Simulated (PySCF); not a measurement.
PySCF input (PW6B95/def2-TZVPD):

```python
from pyscf import gto, scf, dft

mol = gto.M(
    atom='''
    Tl   -0.00000000   -0.00000000   -1.35233612
    I     0.00000000    0.00000000    2.06677785
    ''',
    basis='def2-tzvpd',
    ecp='def2-tzvp',
    charge=1,
    spin=1,
    symmetry='C2v',
    verbose=4,
)

mf = dft.UKS(mol, xc='pw6b95').density_fit(auxbasis='def2-universal-jkfit')
mf.grids.level = 3
mf.conv_tol = 1e-9
mf.max_cycle = 100
mf.max_memory = 1500
mf.kernel()
if not mf.converged:
    mf = mf.newton()
    mf.kernel(mf.make_rdm1())
mf.analyze()
```

From its output:

```
macro= 88  E= -470.264063407533  delta_E= 9.35843e-06  |g|= 0.0329631  2 KF 6 JK
macro= 89  E= -470.264058337556  delta_E= 5.06998e-06  |g|= 0.0308955  2 KF 6 JK
macro= 90  E= -470.264054331854  delta_E= 4.0057e-06  |g|= 0.0442579  2 KF 5 JK
macro= 91  E= -470.264082267807  delta_E= -2.7936e-05  |g|= 0.040746  2 KF 5 JK
macro= 92  E= -470.264068099082  delta_E= 1.41687e-05  |g|= 0.0758542  2 KF 5 JK
macro= 93  E= -470.264055017962  delta_E= 1.30811e-05  |g|= 0.0247625  2 KF 6 JK
macro= 94  E= -470.264078472629  delta_E= -2.34547e-05  |g|= 0.0404054  2 KF 5 JK
macro= 95  E= -470.264071190104  delta_E= 7.28253e-06  |g|= 0.0568841  2 KF 6 JK
macro= 96  E= -470.264022323588  delta_E= 4.88665e-05  |g|= 0.0245418  2 KF 6 JK
macro= 97  E= -470.264074211314  delta_E= -5.18877e-05  |g|= 0.0714854  2 KF 5 JK
macro= 98  E= -470.264072223466  delta_E= 1.98785e-06  |g|= 0.0384338  2 KF 7 JK
macro= 99  E= -470.264084755468  delta_E= -1.2532e-05  |g|= 0.0408485  2 KF 5 JK
Canonicalize SCF orbitals
macro X = 100  E=-470.264084755468  |g|= 0.0408485  total 205 KF 793 JK
SCF not converged.
SCF energy = -470.264084755468 after 100 cycles  <S^2> = 0.75274227  2S+1 = 2.0027404
**** SCF Summaries ****
Total Energy =                        -470.264084755467593
Nuclear Repulsion Energy =              81.254394609431529
One-electron Energy =                 -972.659389960633348
Two-electron Energy =                  421.140910595734226
Two-electron Coulomb Energy =          458.371996444874355
```

The run did not converge; its last values are not results.
